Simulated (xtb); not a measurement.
xtb input (GFN2-xTB):

```bash
xtb mol.xyz --gfn 2 --sp --chrg 0 --uhf 1
```
mol.xyz:
```
17

C      1.98961113    -1.21143039    -0.43394223
C      1.67721269    -0.01083572     0.40255234
C      0.46472078     0.63852387     0.56760439
C     -0.80640109     0.35765503     0.08475345
C     -1.92536942     1.31988098     0.34084552
C     -1.18085886    -0.85109087    -0.71915316
H      1.48674854    -1.18812755    -1.40167306
H      3.06289430    -1.27660073    -0.61749405
H      1.69623759    -2.14740734     0.05722968
H      2.51321619     0.41082902     0.94838165
H      0.52195974     1.53412687     1.18136601
H     -2.36173263     1.67489404    -0.60085248
H     -2.74290084     0.84020552     0.89174546
H     -1.59655367     2.19072307     0.90770948
H     -1.16150918    -0.63648315    -1.79525590
H     -0.52786322    -1.70071584    -0.54167206
H     -2.20398813    -1.15766109    -0.48544673
```

Output:

```
           -------------------------------------------------
          |                Calculation Setup                |
           -------------------------------------------------

           -------------------------------------------------
          |                 G F N 2 - x T B                 |
           -------------------------------------------------

        Reference                      10.1021/acs.jctc.8b01176
      * Hamiltonian:
        H0-scaling (s, p, d)           1.850000    2.230000    2.230000
        zeta-weighting                 0.500000
      * Dispersion:
        s8                             2.700000
        a1                             0.520000
        a2                             5.000000
        s9                             5.000000
      * Repulsion:
        kExp                           1.500000    1.000000
        rExp                           1.000000
      * Coulomb:
        alpha                          2.000000
        third order                    shell-resolved
        anisotropic                    true
        a3                             3.000000
        a5                             4.000000
        cn-shift                       1.200000
        cn-exp                         4.000000
        max-rad                        5.000000

          ...................................................
          :                      SETUP                      :
          :.................................................:
          :  # basis functions                  35          :
          :  # atomic orbitals                  35          :
          :  # shells                           23          :
          :  # electrons                        35          :
          :  max. iterations                   250          :
          :  Hamiltonian                  GFN2-xTB          :
          :  restarted?                      false          :
          :  GBSA solvation                  false          :
          :  PC potential                    false          :
          :  electronic temp.          300.0000000     K    :
          :  accuracy                    1.0000000          :
          :  -> integral cutoff          0.2500000E+02      :
          :  -> integral neglect         0.1000000E-07      :
          :  -> SCF convergence          0.1000000E-05 Eh   :
          :  -> wf. convergence          0.1000000E-03 e    :
          :  Broyden damping             0.4000000          :
          :  net charge                          0          :
          :  unpaired electrons                  1          :
          ...................................................

 iter      E             dE          RMSdq      gap      omega  full diag
   1    -18.6511556 -0.186512E+02  0.297E+00    3.77       0.0  T
   2    -18.6780844 -0.269288E-01  0.164E+00    3.90       1.0  T
   3    -18.6757639  0.232052E-02  0.758E-01    3.75       1.0  T
   4    -18.6763358 -0.571894E-03  0.483E-01    3.85       1.0  T
   5    -18.6799871 -0.365135E-02  0.103E-01    3.84       1.0  T
   6    -18.6801124 -0.125226E-03  0.436E-02    3.81       1.0  T
   7    -18.6801154 -0.301068E-05  0.117E-02    3.82       2.1  T
   8    -18.6801157 -0.327513E-06  0.144E-03    3.82      16.9  T
   9    -18.6801157 -0.281677E-08  0.415E-04    3.82      58.4  T
  10    -18.6801157 -0.134954E-08  0.130E-04    3.82     186.8  T

   *** convergence criteria satisfied after 10 iterations ***

         #    Occupation            Energy/Eh            Energy/eV
      -------------------------------------------------------------
         1        2.0000           -0.6173004             -16.7976
       ...           ...                  ...                  ...
        12        2.0000           -0.4600575             -12.5188
        13        2.0000           -0.4568958             -12.4328
        14        2.0000           -0.4439058             -12.0793
        15        2.0000           -0.4226480             -11.5008
        16        2.0000           -0.4159507             -11.3186
        17        2.0000           -0.3999656             -10.8836
        18        1.0000           -0.2928946              -7.9701 (HOMO)
        19                         -0.1526515              -4.1539 (LUMO)
        20                          0.0938783               2.5546
        21                          0.1101232               2.9966
        22                          0.1346795               3.6648
        23                          0.1540796               4.1927
       ...                                ...                  ...
        35                          0.6143882              16.7184
      -------------------------------------------------------------
                  HL-Gap            0.1402431 Eh            3.8162 eV
             Fermi-level           -0.2846016 Eh           -7.7444 eV

 SCC (total)                   0 d,  0 h,  0 min,  0.007 sec
 SCC setup                      ...        0 min,  0.000 sec (  1.511%)
 Dispersion                     ...        0 min,  0.000 sec (  1.436%)
 classical contributions        ...        0 min,  0.000 sec (  0.366%)
 integral evaluation            ...        0 min,  0.001 sec ( 13.311%)
 iterations                     ...        0 min,  0.003 sec ( 49.224%)
 molecular gradient             ...        0 min,  0.002 sec ( 32.340%)
 printout                       ...        0 min,  0.000 sec (  1.611%)

         :::::::::::::::::::::::::::::::::::::::::::::::::::::
         ::                     SUMMARY                     ::
         :::::::::::::::::::::::::::::::::::::::::::::::::::::
         :: total energy             -18.378113385324 Eh    ::
         :: gradient norm              0.011926717238 Eh/a0 ::
         :: HOMO-LUMO gap              3.816210271884 eV    ::
         ::.................................................::
         :: SCC energy               -18.680089950246 Eh    ::
         :: -> isotropic ES            0.004058363546 Eh    ::
         :: -> anisotropic ES          0.006044272063 Eh    ::
         :: -> anisotropic XC          0.012633944674 Eh    ::
         :: -> dispersion             -0.009869397473 Eh    ::
         :: repulsion energy           0.301976564923 Eh    ::
         :: add. restraining           0.000000000000 Eh    ::
         :: total charge               0.000000000000 e     ::
         :::::::::::::::::::::::::::::::::::::::::::::::::::::

           -------------------------------------------------
          |                Property Printout                |
           -------------------------------------------------

    * Orbital Energies and Occupations

         #    Occupation            Energy/Eh            Energy/eV
      -------------------------------------------------------------
         1        2.0000           -0.6173004             -16.7976
       ...           ...                  ...                  ...
         6        2.0000           -0.5205098             -14.1638
         7        2.0000           -0.5033318             -13.6964
         8        2.0000           -0.4916075             -13.3773
         9        2.0000           -0.4846539             -13.1881
        10        2.0000           -0.4751601             -12.9298
        11        2.0000           -0.4693926             -12.7728
        12        2.0000           -0.4600575             -12.5188
        13        2.0000           -0.4568958             -12.4328
        14        2.0000           -0.4439058             -12.0793
        15        2.0000           -0.4226480             -11.5008
        16        2.0000           -0.4159507             -11.3186
        17        2.0000           -0.3999656             -10.8836
        18        1.0000           -0.2928946              -7.9701 (HOMO)
        19                         -0.1526515              -4.1539 (LUMO)
        20                          0.0938783               2.5546
        21                          0.1101232               2.9966
        22                          0.1346795               3.6648
        23                          0.1540796               4.1927
        24                          0.1639824               4.4622
        25                          0.1669662               4.5434
        26                          0.1947191               5.2986
        27                          0.2040347               5.5521
        28                          0.2169869               5.9045
        29                          0.2189769               5.9587
       ...                                ...                  ...
        35                          0.6143882              16.7184
      -------------------------------------------------------------
                  HL-Gap            0.1402431 Eh            3.8162 eV
             Fermi-level           -0.2846016 Eh           -7.7444 eV

     #   Z          covCN         q      C6AA      α(0)
     1   6 C        3.750    -0.096    22.398     6.750
     2   6 C        2.885    -0.051    29.252     8.867
     3   6 C        2.892    -0.051    29.260     8.869
     4   6 C        2.937     0.000    28.024     8.682
     5   6 C        3.756    -0.104    22.545     6.770
     6   6 C        3.753    -0.106    22.574     6.775
     7   1 H        0.924     0.044     2.393     2.419
     8   1 H        0.924     0.033     2.540     2.492
     9   1 H        0.924     0.040     2.452     2.449
    10   1 H        0.925     0.020     2.732     2.585
    11   1 H        0.925     0.023     2.682     2.561
    12   1 H        0.924     0.042     2.421     2.433
    13   1 H        0.924     0.040     2.443     2.444
    14   1 H        0.925     0.036     2.502     2.473
    15   1 H        0.924     0.041     2.433     2.439
    16   1 H        0.925     0.049     2.335     2.389
    17   1 H        0.924     0.037     2.484     2.465

 Mol. C6AA /au·bohr⁶  :       2269.531269
 Mol. C8AA /au·bohr⁸  :      49832.100152
 Mol. α(0) /au        :         73.862655

Wiberg/Mayer (AO) data.
largest (>0.10) Wiberg bond orders for each atom

 ---------------------------------------------------------------------------
     #   Z sym  total        # sym  WBO       # sym  WBO       # sym  WBO
 ---------------------------------------------------------------------------
     1   6 C    3.997 --     2 C    1.053     8 H    0.984     7 H    0.972
                             9 H    0.955
     2   6 C    3.792 --     3 C    1.494     1 C    1.053    10 H    0.975
                             4 C    0.194
     3   6 C    3.990 --     2 C    1.494     4 C    1.445    11 H    0.962
     4   6 C    3.799 --     3 C    1.445     5 C    1.043     6 C    1.042
                             2 C    0.194
     5   6 C    3.996 --     4 C    1.043    14 H    0.984    13 H    0.965
                            12 H    0.964
     6   6 C    3.996 --     4 C    1.042    17 H    0.976    16 H    0.976
                            15 H    0.957
     7   1 H    0.998 --     1 C    0.972
     8   1 H    0.999 --     1 C    0.984
     9   1 H    0.997 --     1 C    0.955
    10   1 H    1.000 --     2 C    0.975
    11   1 H    0.999 --     3 C    0.962
    12   1 H    0.997 --     5 C    0.964
    13   1 H    0.997 --     5 C    0.965
    14   1 H    0.999 --     5 C    0.984
    15   1 H    0.998 --     6 C    0.957
    16   1 H    0.998 --     6 C    0.976
    17   1 H    0.999 --     6 C    0.976
 ---------------------------------------------------------------------------

Topologies differ in total number of bonds
Writing topology from bond orders to xtbtopo.mol

molecular dipole:
                 x           y           z       tot (Debye)
 q only:       -0.191      -0.129      -0.143
   full:       -0.230      -0.149      -0.177       0.830
molecular quadrupole (traceless):
Note: The following floating-point exceptions are signalling: IEEE_UNDERFLOW_FLAG IEEE_DENORMAL
normal termination of xtb
                xx          xy          yy          xz          yz          zz
 q only:        0.368      -0.826       0.332      -0.141       0.738      -0.700
  q+dip:        1.710      -1.091      -0.029       0.599       1.611      -1.681
   full:        1.002      -1.017       0.136       0.187       1.060      -1.138

           -------------------------------------------------
          | TOTAL ENERGY              -18.378113385324 Eh   |
          | GRADIENT NORM               0.011926717238 Eh/α |
          | HOMO-LUMO GAP               3.816210271884 eV   |
           -------------------------------------------------

------------------------------------------------------------------------
------------------------------------------------------------------------
 total:
 SCF:
```
